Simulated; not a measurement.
Gas-phase electronic energies from the program, PBE0-D4/def2-TZVP geometries. CCSD(T)/CBS adds triple-zeta CCSD(T) − MP2 to the extrapolated MP2 energy (def2 sets, frozen cores). Functionals use def2-TZVPP. For Ge outer-core shells are correlated without core-valence functions, which leaves a few kJ/mol of doubt a bond. Scalar relativity is left out up to krypton. One conformer a species, not always the lowest.

Reaction (redistribution): `C=[C](C)[GeH2][F]` + `N[SiH]([SiH3])Cl` → `N[SiH](Cl)[GeH2][F]` + `C=C(C)[SiH3]`

`C=[C](C)[GeH2][F]`:

Z-matrix (Å, degrees):
```
C
C 1 1.496
H 1 1.093 2 111.2
H 1 1.095 2 111.4 3 120.5
H 1 1.095 2 111.4 3 -120.5
Ge 2 1.939 1 118.2 3 179.7
C 2 1.329 1 123.6 3 -0.3
F 6 1.746 2 106.2 1 179.4
H 6 1.539 2 113.5 1 63.4
H 6 1.539 2 113.5 1 -64.6
H 7 1.088 2 121.1 1 0.1
H 7 1.085 2 121.9 1 -180.0
```

`N[SiH]([SiH3])Cl`:

Cartesian coordinates in Å:
```
N 0.535 -1.680 0.294
Si 0.390 -0.041 0.744
Si -0.506 1.178 -1.036
Cl -0.866 0.303 2.371
H -0.233 -2.158 -0.150
H 1.083 -2.315 0.854
H 1.730 0.409 1.190
H -0.806 2.569 -0.607
H -1.768 0.524 -1.478
H 0.442 1.211 -2.182
```

`N[SiH](Cl)[GeH2][F]`:

Cartesian coordinates in Å:
```
N -1.567 0.607 -0.694
Si 0.041 0.097 -0.883
Cl 0.292 -1.705 -1.892
Ge 1.023 -0.347 1.243
F 1.000 1.132 2.180
H -2.202 0.146 -0.064
H -2.054 1.086 -1.434
H 0.750 1.116 -1.688
H 0.218 -1.368 2.069
H 2.500 -0.765 1.162
```

`C=C(C)[SiH3]`:

```xyz
12

C     0.389    1.548    0.146
C     0.102    0.247    0.139
C     0.324   -0.621    1.341
Si   -0.600   -0.534   -1.407
H     0.230    2.178   -0.723
H     0.799    2.035    1.029
H    -0.610   -1.091    1.665
H     0.728   -0.050    2.180
H     1.019   -1.436    1.115
H     0.282   -1.638   -1.878
H    -0.726    0.489   -2.477
H    -1.938   -1.126   -1.130
```

| species | ωB97M-V energy (Eh) |
| --- | --- |
| `C=[C](C)[GeH2][F]` | -2295.27013 |
| `N[SiH]([SiH3])Cl` | -1097.58416 |
| `N[SiH](Cl)[GeH2][F]` | -2984.30723 |
| `C=C(C)[SiH3]` | -408.55326 |

Question: Work out ΔE.

Answer: ΔE = (-2984.30723) + (-408.55326) − (-2295.27013) − (-1097.58416) = -0.00620 Eh = -16.3 kJ/mol. CCSD(T)/CBS gives -11.2 kJ/mol.

Largest T1 diagnostic among the species: 0.011.

In def2-TZVPP, CCSD(T) changes the Hartree–Fock value by +5.7 kJ/mol (the triples alone add +0.6 kJ/mol) and MP2 changes it by +3.8 kJ/mol.

Wall times of runs on species here (10 to 12 atoms): PBE0-D4/def2-TZVPP single point (4 runs), 3.1 to 5.5 s each on 2 to 4 threads; wB97M-V/def2-TZVPP single point (4 runs), 9 to 20 s each on 2 to 4 threads; B97M-V/def2-TZVPP single point (2 runs), 9.5 to 18 s each on 2 threads; PBE0-D4/def2-TZVP relaxation (4 runs), 28 to 60 s each on 2 to 4 threads; PBE0-D4/def2-TZVP vibrational analysis (2 runs), 3 to 3.4 min each on 2 threads; CCSD(T)/def2-TZVPP single point (4 runs), 2.4 to 5.8 min each on 2 to 4 threads. They ran on various Arm Neoverse and Intel Xeon processors (where recorded). Some hosts were shared with other jobs. The program was a development build.
